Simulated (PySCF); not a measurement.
Two species compared at the same levels of theory.

First species: methylenecyclopropane, C4H6.
SMILES: `C=C1CC1`

Second species: CF3COOCH3, C3H3F3O2.
InChI=1S/C3H3F3O2/c1-8-2(7)3(4,5)6/h1H3

Levels: CAM-B3LYP/def2-SVPD for dipole moment, HOMO energy, LUMO energy, HOMO–LUMO gap, static isotropic polarisability and electronic spatial extent ⟨r²⟩ about the centre of nuclear charge; TDDFT CAM-B3LYP/def2-SVPD for lowest singlet excitation; TDA CAM-B3LYP/def2-SVPD for lowest triplet excitation (Tamm–Dancoff); GFN2-xTB for rotational constant A and rotational constant C. Geometries: GFN2-xTB. All species are isolated and taken at one optimised geometry, non-relativistic unless stated. Electronic properties by PySCF.

Dipoles, sizes and rotational constants follow the conformer. The torsions of the flexible species, by atom-mapped SMILES:
- `[CH3:1][O:2][C:3](=[O:4])[C:5]([F:6])([F:7])[F:8]`: C1–O2–C3–O4 0°, O2–C3–C5–F6 -60°

| property | column X | column Y |
| --- | --- | --- |
| dipole moment | 3.27 D | 0.44 D |
| HOMO energy | -10.73 eV | -8.84 eV |
| LUMO energy | 0.12 eV | 1.30 eV |
| HOMO–LUMO gap | 10.85 eV | 10.14 eV |
| lowest singlet excitation | 5.78 eV | 6.74 eV |
| lowest triplet excitation (Tamm–Dancoff) | 5.22 eV | 4.48 eV |
| static isotropic polarisability | 46.9 au | 47.9 au |
| electronic spatial extent ⟨r²⟩ about the centre of nuclear charge | 900 bohr² | 274 bohr² |
| rotational constant A | 3.617 GHz | 19.942 GHz |
| rotational constant C | 1.321 GHz | 5.513 GHz |

(1) Which column belongs to which species?

(2) How does each property change from the first species to the second?

Answers

(1) Column X is the second species and column Y the first. The first has 10 atoms and 30 electrons, the second 11 and 64.

(2) dipole moment +2.83 D; HOMO energy -1.89 eV; LUMO energy -1.18 eV; HOMO–LUMO gap +0.71 eV; lowest singlet excitation -0.96 eV; lowest triplet excitation (Tamm–Dancoff) +0.74 eV; static isotropic polarisability -1.0 au; electronic spatial extent ⟨r²⟩ about the centre of nuclear charge +626 bohr²; rotational constant A -16.325 GHz; rotational constant C -4.192 GHz.

On the first: In wavenumbers S1 is 54300 cm⁻¹ (1 eV = 8065.54 cm⁻¹). Point group C2v permits a dipole; with 0.44 D the species has a pure rotational spectrum.

On the second: The vertical singlet–triplet gap S1 − T1 is 0.56 eV (TDDFT singlet less Tamm–Dancoff triplet; S1: HOMO→LUMO, weight 0.97; T1: HOMO→LUMO, weight 0.97). No computed singlet falls in the visible range (750 to 380 nm, 1.65 to 3.26 eV); S1 lies 2.52 eV above its blue end.

Time and hardware: of two timed runs behind this (TDDFT CAM-B3LYP/def2-SVPD; inputs of 10 to 11 atoms), the shorter needed 19 s of wall time and the longer 35 s, on one thread (processor not recorded).
